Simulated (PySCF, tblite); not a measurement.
Isomers of C4H4SSi, one GFN2-xTB conformer each. Single-point energies are computed at PBE0/pcSseg-1 (PySCF, gas phase, no added dispersion term), electronic only.

| SMILES | GFN2-xTB relative energy (kcal/mol) |
| --- | --- |
| C#CC([SiH3])=C=S | 15.2 |
| C#CC1=C[SiH2]S1 | 0.0 |

Q: What does PBE0/pcSseg-1 give for the same structures?

A: 
| SMILES | PBE0/pcSseg-1 E (Eh) | PBE0/pcSseg-1 (kcal/mol) | GFN2-xTB (kcal/mol) | point group |
| --- | --- | --- | --- | --- |
| C#CC1=C[SiH2]S1 | -841.92640 | 0.0 | 0.0 | Cs |
| C#CC([SiH3])=C=S | -841.89634 | 18.9 | 15.2 | Cs |

Both levels put the same isomer lowest. As drawn, the lower has a four-membered ring, which the higher lacks; the higher has cumulated double bonds and a C=S bond, which the lower lacks.

Q: Which frontier levels, dipoles and rotational constants go with these structures?

A: 
```csv
SMILES,"HOMO (eV, PBE0/pcSseg-1)",LUMO (eV),dipole (D),"A, B, C (MHz)"
C#CC1=C[SiH2]S1,-6.43,-1.56,1.90,"5960, 1619, 1293"
C#CC([SiH3])=C=S,-6.52,-2.42,1.08,"3015, 1503, 1015"
```

Q: What happens when harmonic zero-point energies from GFN2-xTB frequencies are added?

A: 
| SMILES | ZPE (kcal/mol) | electronic (kcal/mol) | with ZPE (kcal/mol) |
| --- | --- | --- | --- |
| C#CC1=C[SiH2]S1 | 35.9 | 0.0 | 0.0 |
| C#CC([SiH3])=C=S | 33.5 | 18.9 | 16.4 |

The zero-point energies span 2.4 kcal/mol. The order is unchanged.

Q: As an exercise, what shares would exp(−E/RT) give at 2000 K from these electronic energies alone (no entropy, no degeneracies)?

A: RT = 3.974 kcal/mol: C#CC1=C[SiH2]S1 99.1 %, C#CC([SiH3])=C=S 0.9 %.

Wall times with 10 atoms in the input: PBE0/pcSseg-1 NMR shielding in PySCF (2 runs), 27 to 33 s each. They ran on one thread of Arm Neoverse N1. The hosts were shared with other jobs.
